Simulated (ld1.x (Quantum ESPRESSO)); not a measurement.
## Building the ultrasoft potential for erbium (Er) (LDA (PZ), scalar-relativistic).

Er (Z = 68), ultrasoft, made with ld1.x (Quantum ESPRESSO) 7.5 (LDA (PZ), scalar-relativistic). Core [Xe], reference 4f12 5d0 6s2 6p0. Waves: 6s (bound): rcut 2.60, rcutus 2.85 bohr; 6s channel at 0.15 Ry: rcut 2.60, rcutus 2.85 bohr; 6p (bound, empty): rcut 2.90, rcutus 4.00 bohr; 6p channel at 3.5 Ry: rcut 2.90, rcutus 4.00 bohr; 5d (bound, empty): rcut 3.90, rcutus 4.45 bohr; 5d channel at 1.5 Ry: rcut 3.90, rcutus 4.45 bohr; 4f (bound): rcut 0.50, rcutus 0.55 bohr; 4f channel at 0.2 Ry: rcut 0.50, rcutus 0.55 bohr. Local part: all-electron potential smoothed inside 3.60 bohr (lloc = -2). Core correction: a·sin(br)/r model core inside 0.35 bohr. Augmentation charge: PSQ, inside the norm-conserving radii.

All-electron outer shells of the reference configuration (LDA (PZ), scalar-relativistic, ld1.x):

| shell | level (eV) | outermost node (bohr) | outermost maximum (bohr) |
| --- | --- | --- | --- |
| 5s | -52.01 | 0.60 | 1.11 |
| 5p | -26.52 | 0.65 | 1.28 |
| 6s | -3.99 | 1.52 | 3.30 |
| 4f | -3.35 | – | 0.51 |
| 6p | -1.18 | 1.87 | 4.74 |
| 5d | -1.08 | 0.73 | 2.13 |

Task: Does the generator finish with these settings?

Result: No. ld1.x (Quantum ESPRESSO) 7.5 stopped with "run_pseudo: Errors in PS-KS equation": the pseudo-atom solver did not find the valence states with the expected number of nodes, which is the usual sign of a ghost state. Before that it printed "Warning: n=1, l=0 expected 0 nodes, found 1".

Cost: the calculation behind this lasted 0.78 s of wall time on one thread (processor not recorded).
